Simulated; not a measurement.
Reactions of `C[NH][Ga]([F])[F]`.

Gas-phase electronic energies from the program, PBE0-D4/def2-TZVP geometries. CBS: MP2 limit from def2 TZ/QZ plus the TZ coupled-cluster correction, frozen cores. This one scheme is used for every species. DFT in def2-TZVPP. For Br, Ga, Ge outer-core shells are correlated without core-valence functions, which leaves a few kJ/mol of doubt a bond. Scalar relativity is left out up to krypton. One conformer a species, not always the lowest.

```
                                                                                                                                             reaction  r2SCAN-D4 (kJ/mol)  CCSD(T)/CBS(def2) (kJ/mol)
                                                                          `C[NH][Ga]([F])[F]` + `[OH][Ge][SH]` → `C[O][Ge][SH]` + `[NH2][Ga]([F])[F]`                  17                          19
                                                                      `C[NH][Ga]([F])[F]` + `C[O][GeH2][Cl]` → `[F][GaH][F]` + `C[NH][GeH]([Cl])[O]C`                   0                           3
                                                                                              `C[NH][Ga]([F])[F]` + H₂S → `[F][Ga]([F])[SH]` + CH₃NH₂                 -52                         -43
                                                                 `C[NH][Ga]([F])[F]` + `BN([SiH3])[SiH3]` → `CBN([SiH3])[SiH3]` + `[NH2][Ga]([F])[F]`                 -88                         -83
                                                                                              `C[NH][Ga]([F])[F]` + HBr → `[F][Ga]([F])[Br]` + CH₃NH₂                 -78                         -69
                                                                                       `C[NH][Ga]([F])[F]` + `N=C=O` → `O=C=[N][Ga]([F])[F]` + CH₃NH₂                 -22                         -22
                                                                     `C[NH][Ga]([F])[F]` + `C#C[SiH2][GaH2]` → `C#[C][Ga]([F])[F]` + `CN[SiH2][GaH2]`                   5                           3
`C[NH][Ga]([F])[F]` + `FC(F)(F)C1=CC(C(F)(F)F)=[O+][Al-]([Cl])([Cl])[O]1` → `FC(F)(F)C1=CC(C(F)(F)F)=[O+][Ga-]([F])([F])[O]1` + `C[NH][Al]([Cl])[Cl]`                  47                          50
                                                          `C[NH][Ga]([F])[F]` + `C=[CH][Al]([OH])[OH]` → `C=[CH][Ga]([F])[F]` + `C[NH][Al]([OH])[OH]`                 -46                         -45
                                                                                         `C[NH][Ga]([F])[F]` + ethane → `C[CH2][Ga]([F])[F]` + CH₃NH₂                  40                          40
```

Largest T1 diagnostic: 0.018, for `N=C=O`.

Wall times of runs on species here (2 to 17 atoms): PBE0-D4/def2-TZVPP single point (27 runs), 0.25 to 9.5 s each on 2 to 11 threads, plus one NVIDIA H100 GPU for 4 of the runs; r2SCAN-D4/def2-TZVPP single point (27 runs), 0.45 to 9 s each on 2 to 11 threads, plus one NVIDIA H100 GPU for 4 of the runs; PBE0-D4/def2-TZVP relaxation (27 runs), 0.6 s to 1.7 min each on 2 to 11 threads, plus one NVIDIA H100 GPU for 5 of the runs; CCSD(T)/def2-TZVPP single point (27 runs), 0.3 s to 3.9 min each on 2 to 11 threads, plus one NVIDIA H100 GPU for 5 of the runs; PBE0-D4/def2-TZVP vibrational analysis (22 runs), 2.9 s to 3.6 min each on 2 to 4 threads, plus one NVIDIA H100 GPU for 2 of the runs. They ran on various AMD EPYC, Arm Neoverse and Intel Xeon processors (where recorded). Some hosts and some GPUs were shared, and the program was a development build.
